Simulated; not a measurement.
Input file for `O[Si]1(F)CS1`:

```yaml
crystal:
  periodic: [false, false, false]
  atoms:
    - {symbol: O, position_ang: [0.128073, 1.192367, 1.506034]}
    - {symbol: Si, position_ang: [0.585194, 0.279025, 0.248119]}
    - {symbol: F, position_ang: [2.089086, -0.096329, 0.546981]}
    - {symbol: C, position_ang: [-0.452437, -0.931164, -0.612827]}
    - {symbol: S, position_ang: [-0.066257, 0.622021, -1.671910]}
    - {symbol: H, position_ang: [-0.656691, 1.730387, 1.385000]}
    - {symbol: H, position_ang: [-1.514618, -1.026576, -0.408118]}
    - {symbol: H, position_ang: [-0.020149, -1.826933, -1.049080]}
basis:
  gaussian: {orbitals: def2-TZVPP}
correlation: {method: ccsd_t}
output: {orbitals: {seedname: orbitals}}
```

```sh
$ dft run in.yaml --threads 2 --pin off --events-out ev --progress --plain --max-ram 4352MiB
```

The program prints (abridged):

```
Functional definition: HF
1320 factors; integrals over basis functions are off by at most 1.0e-3 eV
mean field evaluation 1: about -24503.4896 eV, gradient 4.3e1 eV
mean field evaluation 2: about -24503.8215 eV, gradient 4.3e1 eV
mean field evaluation 4: about -24507.1628 eV, gradient 3.4e0 eV
mean field evaluation 8: about -24507.2176 eV, gradient 2.7e-1 eV
mean field -24507.21796920 eV, -900.6236487793 hartree, gradient 4.4e-6 eV, S^2 0.000000; 0 other end points of the search recorded, 0 dependent functions left out
13 core orbitals not correlated: weight in the atoms' cores, before any rotation towards them, 1.000 or more for the frozen orbitals, at most 0.000 for the correlated occupied ones
reference -24507.21796920 eV, -900.6236487793 hartree; 15, 15 occupied and 191, 191 virtual orbitals, 1320 factors
second order -25.53411345 eV of doubles, -0.00000000 eV of singles
cycle   1  -25.57811739 eV  change   -4.4e-2 eV  update   1.1e-1
cycle   2  -26.13616756 eV  change   -5.6e-1 eV  update   3.1e-2
cycle   3  -26.26380951 eV  change   -1.3e-1 eV  update   1.5e-2
cycle   4  -26.25007646 eV  change    1.4e-2 eV  update   3.3e-3
cycle   5  -26.24865117 eV  change    1.4e-3 eV  update   1.3e-3
cycle   6  -26.24934499 eV  change   -6.9e-4 eV  update   4.5e-4
cycle   7  -26.24907144 eV  change    2.7e-4 eV  update   1.9e-4
cycle   8  -26.24898794 eV  change    8.3e-5 eV  update   7.1e-5
cycle   9  -26.24901813 eV  change   -3.0e-5 eV  update   3.0e-5
perturbative correction -1.05635753 eV, -0.0388204231 hartree
Total energy: -24534.52334487 eV, -901.6271028266 hartree
```

Run time 2.3 min (2 threads of an Arm Neoverse V2 on a shared host); peak host memory 3.3 GiB.

The correlation energy is -27.305 eV, 3.9 % of it from (T); the T1 diagnostic reads 0.0120.
